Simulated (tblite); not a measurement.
Species: C₆H₁₀F₃P.
SMILES with atom numbers: `[CH3:1][CH2:2][P:3]1[CH2:4][CH2:5][C@@H:6]1[C:7]([F:8])([F:9])[F:10]` (hydrogens: H11, H12, H13 on C1; H14, H15 on C2; H16, H17 on C4; H18, H19 on C5; H20 on C6)

Computed with GFN2-xTB (tblite), gas phase: L-BFGS steps from a force-field or distance-geometry start until the largest atomic force falls under 0.01 eV/Å.

Step 11: E = -943.1104 eV
```
atom  x, y, z in Å  |  force x, y, z in eV/Å
C1      3.0473    0.2951    0.3637   -0.138  -0.093  -0.013
C2      1.6980   -0.4230    0.4070   -0.377   0.131  -0.123
P3      0.3242    0.7619   -0.1064   -0.034  -0.040  -0.023
C4     -0.5416    0.0731   -1.6494    0.176   0.147   0.073
C5     -1.3544   -0.9315   -0.8295   -0.036   0.087  -0.014
C6     -1.1786   -0.2368    0.5288    0.204   0.022  -0.027
C7     -2.2030    0.8005    0.8978    0.053  -0.035  -0.039
F8     -3.4036    0.3097    1.2491   -0.049  -0.066  -0.128
F9     -2.4152    1.6889   -0.0831   -0.172   0.033   0.015
F10    -1.7798    1.5105    1.9590    0.017   0.048   0.057
H11     3.4708    0.2825   -0.6375   -0.059   0.040  -0.019
H12     2.9223    1.3332    0.6740    0.055  -0.071  -0.008
H13     3.7542   -0.1817    1.0378    0.028  -0.035  -0.006
H14     1.6977   -1.3501   -0.1695    0.036   0.069  -0.020
H15     1.4301   -0.6599    1.4414    0.160  -0.039   0.028
H16     0.0270   -0.2889   -2.5023    0.188  -0.203   0.179
H17    -1.1626    0.8919   -2.0176   -0.067  -0.021   0.001
H18    -0.8724   -1.9103   -0.8170   -0.026   0.054   0.075
H19    -2.3876   -1.0657   -1.1461   -0.103   0.030  -0.027
H20    -1.0780   -0.8889    1.3967    0.144  -0.060   0.019
```

Step 12: E = -943.1275 eV
```
atom  x, y, z in Å  |  force x, y, z in eV/Å
C1      3.0424    0.2932    0.3580   -0.160  -0.108  -0.013
C2      1.6900   -0.4189    0.3988   -0.406   0.104  -0.079
P3      0.3235    0.7790   -0.0999   -0.007  -0.161  -0.099
C4     -0.5284    0.0714   -1.6417    0.204   0.169  -0.003
C5     -1.3498   -0.9273   -0.8234   -0.004   0.096  -0.071
C6     -1.1688   -0.2323    0.5286    0.143   0.032   0.134
C7     -2.2019    0.7908    0.8962   -0.041   0.134   0.080
F8     -3.3994    0.2947    1.2501   -0.083  -0.125  -0.195
F9     -2.4161    1.6827   -0.0802   -0.199   0.022  -0.054
F10    -1.7980    1.5076    1.9613    0.112   0.039   0.080
H11     3.4579    0.2844   -0.6466   -0.028   0.054   0.004
H12     2.9213    1.3290    0.6783    0.054  -0.074  -0.034
H13     3.7484   -0.1881    1.0293    0.045  -0.057  -0.025
H14     1.6750   -1.3453   -0.1860    0.065   0.181   0.054
H15     1.4187   -0.6567    1.4336    0.202  -0.063  -0.005
H16     0.0530   -0.3057   -2.4801    0.177  -0.160   0.183
H17    -1.1427    0.8857   -2.0293   -0.091  -0.031  -0.016
H18    -0.8790   -1.9116   -0.8081   -0.051   0.062   0.043
H19    -2.3852   -1.0410   -1.1397   -0.099  -0.019  -0.035
H20    -1.0660   -0.8810    1.3977    0.167  -0.094   0.051
```

Q: Estimate the geometry and energy of step 13. (The exact step hangs on the optimiser's Hessian estimate; all steps are aligned on step 12, rigid shifts and turns removed.)

A: E = -943.1488 eV, largest force 0.367 eV/Å
```
atom  x, y, z in Å  |  force x, y, z in eV/Å
C1      3.0328    0.2886    0.3503   -0.138  -0.089  -0.016
C2      1.6732   -0.4117    0.3870   -0.261   0.041   0.018
P3      0.3222    0.7992   -0.0931    0.011  -0.205  -0.153
C4     -0.5080    0.0719   -1.6319    0.147   0.115  -0.106
C5     -1.3440   -0.9198   -0.8168    0.027   0.101  -0.094
C6     -1.1542   -0.2255    0.5306   -0.010   0.049   0.273
C7     -2.2012    0.7804    0.8957   -0.135   0.279   0.197
F8     -3.3949    0.2730    1.2472   -0.087  -0.170  -0.246
F9     -2.4213    1.6749   -0.0770   -0.198  -0.006  -0.103
F10    -1.8198    1.5045    1.9656    0.180   0.025   0.087
H11     3.4402    0.2879   -0.6581   -0.004   0.054   0.036
H12     2.9210    1.3219    0.6833    0.040  -0.072  -0.058
H13     3.7411   -0.1974    1.0174    0.015  -0.086  -0.073
H14     1.6467   -1.3360   -0.2066    0.075   0.263   0.111
H15     1.4078   -0.6539    1.4233    0.204  -0.087  -0.031
H16     0.0906   -0.3308   -2.4475    0.149  -0.072   0.177
H17    -1.1182    0.8769   -2.0449   -0.074  -0.054  -0.050
H18    -0.8886   -1.9119   -0.7957   -0.083   0.082  -0.009
H19    -2.3835   -1.0090   -1.1319   -0.038  -0.059  -0.032
H20    -1.0469   -0.8725    1.3998    0.181  -0.108   0.073
```

The energy changes by -0.0213 eV. The first-order estimate −F·Δx gives -0.0289 eV and the mean of the old and new forces, exact on a quadratic surface, -0.0212 eV. The step makes an angle of 72° with the force vector and moves no atom by more than 0.056 Å.
